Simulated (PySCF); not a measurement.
Al(H)2(Cl)(OH2) (AlClH₄O), SMILES O.[AlH2][Cl] (of its parts, which are bonded in the computed structure), neutral, multiplicity 1. Atoms are numbered in the order given.

```xyz
7

Al     0.9492    -0.2303     0.0035
H      1.5079    -0.8230     1.3781
H      1.8647     0.0465    -1.2643
Cl    -1.1157    -0.7302    -0.4502
O      0.4101     1.6110     0.6694
H     -0.5585     1.6078     0.5058
H      0.5315     1.6877     1.6345
```
Charge 0, spin multiplicity 1.

The structure is a stationary point at PBE-D3(BJ)/def2-TZVP.

Level of theory: PySCF with PBE0/pcSseg-2.

GIAO shieldings, no solvent; atoms listed in one row are averaged. δ = σ(ref) − σ: ¹H against TMS (σ = 31.54 ppm); ³⁵Cl against HCl (σ = 943.3 ppm); ¹⁷O against H2O (σ = 327.8 ppm), references at their B3LYP-D3(BJ)/def2-TZVP geometries, non-relativistic (without spin–orbit terms, shifts of atoms bonded to Cl or Br come out too high).

Computed chemical shifts:
```csv
nucleus,atoms,count,δ (ppm)
¹H,"H2, H3",2,4.81
¹H,H6,1,4.26
¹H,H7,1,4.09
³⁵Cl,Cl4,1,-1.1
¹⁷O,O5,1,56.9
```
